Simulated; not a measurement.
Results at the PBE0-D4/def2-TZVP geometry: HOMO–LUMO gap (PBE/def2-TZVPP) 4.80 eV; HOMO energy (B3LYP/def2-TZVPP) -7.80 eV; size of the dipole moment (B3LYP/def2-TZVPP) 1.48 D.

Question: Which molecule gave them?
A. `[SiH3]C(Cl)Br`
B. `C1O[SiH2][AsH]1`
C. `C[SiH](Cl)Br`
D. `CN1[SiH2][SiH]1F`

Answer: A. The others give `CN1[SiH2][SiH]1F`: 4.82, -7.10, 1.70; `C1O[SiH2][AsH]1`: 4.75, -7.05, 0.59; `C[SiH](Cl)Br`: 6.38, -8.24, 1.99.

B3LYP here is the variant with VWN-RPA as its local correlation; programs differ in this.

Wall times of runs on species here: PBE0-D4/def2-TZVP vibrational analysis (2 runs), 94 s to 2.6 min each. They ran on 4 threads of Intel Xeon Platinum 8488C (where recorded). Some shared hosts; development build.
